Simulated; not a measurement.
[FeCp(C6H5CCH)]+ (C13H11Fe⁺), relaxed as a singlet with RKS r2SCAN-D4/def2-SVP, starting from the GFN2-xTB geometry. Force threshold 0.03 eV/Å.

The restricted singlet is unstable towards broken spin symmetry in Hartree–Fock (as tested in another run); at r2SCAN-D4/def2-SVP this wasn't settled.

Start:

```xyz
25

Fe   -0.2028   -0.2743   -0.2663
C    -0.2696   -1.5280   -1.9501
C     0.8594   -1.8444   -1.1622
C     1.6789   -0.6946   -1.0905
C     1.0543    0.3328   -1.8313
C    -0.1512   -0.1815   -2.3608
H    -1.0653   -2.2006   -2.2116
H     1.0733   -2.8000   -0.7204
H     2.6228   -0.6202   -0.5825
H     1.4418    1.3231   -1.9852
H    -0.8400    0.3487   -2.9917
C     0.1285    1.0078    1.4275
C     1.2487    1.7922    1.7739
C     2.1967    2.4586    2.0903
C    -0.8995    1.5379    0.6107
C    -1.9991    0.7453    0.2543
C    -2.0784   -0.5899    0.6889
C    -1.0569   -1.1290    1.4901
C     0.0453   -0.3415    1.8493
H     3.0224    3.0447    2.3719
H    -0.8292    2.5602    0.2732
H    -2.7814    1.1581   -0.3627
H    -2.9221   -1.1997    0.4085
H    -1.1142   -2.1539    1.8205
H     0.8375   -0.7516    2.4563
```

```
step  energy (eV)  largest force component (eV/Å)  SCF passes
   1  -48019.0131                           1.033          38
   2  -48019.2405                           0.251          24
   3  -48019.2808                           0.203          23
   4  -48019.2816                           0.079          25
   5  -48019.2819                           0.035          25
   6  -48019.2819                           0.047          25
   7  -48019.2820                           0.009          25
```

Force components are those of the run's own axes.

End:

```xyz
25

Fe   -0.225   -0.271   -0.239
C    -0.300   -1.497   -1.886
C     0.832   -1.819   -1.075
C     1.650   -0.650   -0.973
C     1.023    0.394   -1.722
C    -0.182   -0.129   -2.286
H    -1.123   -2.169   -2.135
H     1.024   -2.779   -0.595
H     2.570   -0.557   -0.395
H     1.385    1.419   -1.815
H    -0.900    0.425   -2.893
C     0.147    0.989    1.391
C     1.298    1.768    1.697
C     2.270    2.441    1.981
C    -0.897    1.521    0.569
C    -2.001    0.717    0.199
C    -2.080   -0.632    0.629
C    -1.052   -1.172    1.443
C     0.055   -0.375    1.818
H     3.125    3.042    2.241
H    -0.794    2.534    0.172
H    -2.752    1.116   -0.488
H    -2.892   -1.272    0.276
H    -1.070   -2.231    1.713
H     0.888   -0.813    2.374
```

By distances, no bond broke or formed. The bond that changes most is Fe1–C12, from 2.15 to 2.09 Å (atoms count from 1).

No frequencies were taken in this run, so the end may be a saddle point.

It took 25 s on 2 threads of AMD EPYC 7R13 on a shared host and a share (18 GiB) of an NVIDIA H100 80GB HBM3.
